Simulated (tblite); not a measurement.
Start geometry of `CS[Si@H]1[SiH2][Si@@H](C)[SiH2]1` from a force field or distance geometry (Å):
```
atom  x, y, z in Å
C1     3.215    0.461    0.189
S2     2.936   -1.317   -0.086
Si3    0.857   -1.641    0.162
Si4   -0.055   -0.083    1.512
Si5   -1.879   -0.306    0.233
C6    -2.800    1.299    0.136
Si7   -0.440   -0.702   -1.434
H8     2.611    0.725    1.096
H9     2.814    0.982   -0.690
H10    4.254    0.675    0.422
H11    0.424   -3.009    0.425
H12   -0.265   -0.558    2.898
H13    0.582    1.234    1.425
H14   -2.675   -1.493    0.548
H15   -2.441    1.954    0.981
H16   -3.881    1.115    0.357
H17   -2.645    1.861   -0.792
H18    0.235    0.492   -1.937
H19   -0.856   -1.677   -2.422
```

Question: What comes out of this run: tblite 0.8.0, GFN2-xTB geometry optimisation, gas phase?

Answer: 
```
atom  x, y, z in Å
C1     2.298    0.994   -0.104
S2     2.971   -0.687    0.012
Si3    1.117   -1.790    0.294
Si4   -0.258   -0.857    1.988
Si5   -1.766   -0.148    0.301
C6    -1.804    1.745    0.059
Si7   -0.505   -1.278   -1.359
H8     1.802    1.257    0.826
H9     1.603    1.056   -0.938
H10    3.136    1.661   -0.275
H11    1.717   -3.118    0.411
H12   -0.786   -1.867    2.912
H13    0.311    0.158    2.889
H14   -3.180   -0.534    0.456
H15   -2.256    2.249    0.908
H16   -2.372    2.022   -0.825
H17   -0.801    2.145   -0.060
H18   -0.094   -0.523   -2.553
H19   -1.143   -2.474   -1.920
```

The energy falls by 1.402 eV over 222 L-BFGS steps, the largest force on an atom goes from 2.41 to 0.009 eV/Å, and the atoms move by 1.231 Å rms after alignment. Among the bonds, Si4–Si5 and Si5–Si7 change most and about equally (+0.132 to +0.133 Å). Bonds longer at the end by more than 0.005 Å: 10 of 19; shorter: 7. Among the angles that change most is S2–Si3–H11, from 117.1° to 97.0°. Among the dihedrals that turn most is Si7–Si5–C6–H16, from 135° to 68°. Rotational constants go from 1939, 631.9, 579.6 to 1331, 681.6, 679.5 MHz. The orientation of the end geometry is arbitrary; only internal coordinates are fixed.

Its GFN2-xTB frequencies are all real (lowest 49 cm⁻¹). The numbers are those of one conformer. 3 starts were optimised and ended at 0.00, 0.40 and 0.42 kcal/mol (GFN2-xTB); the lowest of these is shown.

The numbers are calculated, not measured.

Wall-clock times with 19 atoms in the input: GFN2-xTB harmonic vibrations run, 2.1 s; GFN2-xTB geometry optimisation, 4.8 s. They ran on one thread of Arm Neoverse N1. The times give a sense of scale, and aren't a controlled comparison. The hosts were shared with other jobs, which can slow a run.
